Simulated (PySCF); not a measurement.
Geometry (Å), X unknown:
```csv
atom,x,y,z
X1,0.21,-0.37,-2.08
O2,0.12,-0.21,0.29
C3,-1.11,-0.44,0.94
C4,0.95,0.72,0.94
H5,-1.64,-1.21,0.37
H6,-1.72,0.48,0.97
H7,-0.94,-0.80,1.97
H8,0.48,1.72,0.97
H9,1.17,0.39,1.97
H10,1.89,0.79,0.37
H11,1.95,-0.36,-2.15
H12,-0.66,1.11,-2.39
H13,-0.67,-1.87,-2.14
```

Total charge 0, multiplicity 1, PBE0-D3(BJ)/def2-SVP geometry.

GIAO shieldings of the other atoms, PBE0, x2c-TZVPall-2c with free s on X and pcSseg-1 elsewhere, two-component X2C with screened spin–orbit coupling, gas phase (PySCF).

```json
{"atoms": "O2", "spin-free (ppm)": "337.8", "with spin–orbit (ppm)": "344.7"}
{"atoms": "C3/C4", "spin-free (ppm)": "122.1", "with spin–orbit (ppm)": "122.5"}
{"atoms": "H5/H6/H7/H8/H9/H10", "spin-free (ppm)": "27.92", "with spin–orbit (ppm)": "27.90"}
{"atoms": "H11/H12/H13", "spin-free (ppm)": "25.91", "with spin–orbit (ppm)": "23.11"}
```

The difference holds spin–orbit coupling.

Problem. What is X, and roughly what is its own shielding with spin–orbit coupling?

Solution. X is indium (In); σ = 3598 ppm at X1. The compound is `[H][In]([H])([H])<-[O](C)C`, C$_{2}$H$_{9}$InO.

Of two timed runs behind this (inputs of 13 atoms), the shorter took 30 s of wall time and the longer 75 s, on one thread of AMD EPYC 7R13. The hosts were shared with other jobs.
